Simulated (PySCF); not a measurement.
**Ra(2+) (radium, charge +2): r2SCAN calculation**

Configuration: [Rn], closed-shell 1S. Calculation: PySCF 2.14, in aug-cc-pVDZ-X2C (9s8p6d1f, 70 functions); the spin-free X2C one-electron Hamiltonian (Gaussian nucleus).

* Total energy: -24978.00 hartree
* One-electron energy: -33948.03 hartree
* Hartree (Coulomb) energy: 9417.62 hartree
* Exchange-correlation energy: -447.59 hartree
* ⟨S²⟩: 0.0000
* ⟨L²⟩: 0.000
* Sum of ⟨r⟩: 47.49 bohr
* Sum of ⟨r²⟩: 57.89 bohr²
* Langevin diamagnetic susceptibility: -45.9 ×10⁻⁶ cm³/mol

```csv
shell,electrons,mean orbital energy (eV),"rms radius, mean of both spins (bohr)"
1s,2,-103787.8,0.0163
2s,2,-19110.5,0.0661
2p,6,-16219.8,0.0617
3s,2,-4764.3,0.168
3p,6,-3944.2,0.173
3d,10,-3131.6,0.158
4s,2,-1186.3,0.365
4p,6,-915.00,0.391
4d,10,-609.58,0.412
4f,14,-286.65,0.420
5s,2,-257.61,0.778
5p,6,-176.18,0.874
5d,10,-82.846,1.06
6s,2,-47.913,1.79
6p,6,-29.296,2.18
```

Spin-orbit coupling, which splits the p, d and f shells strongly at this Z, is absent.

Densities and radii are taken from the X2C orbitals without a picture-change correction, which distorts them close to the nucleus.
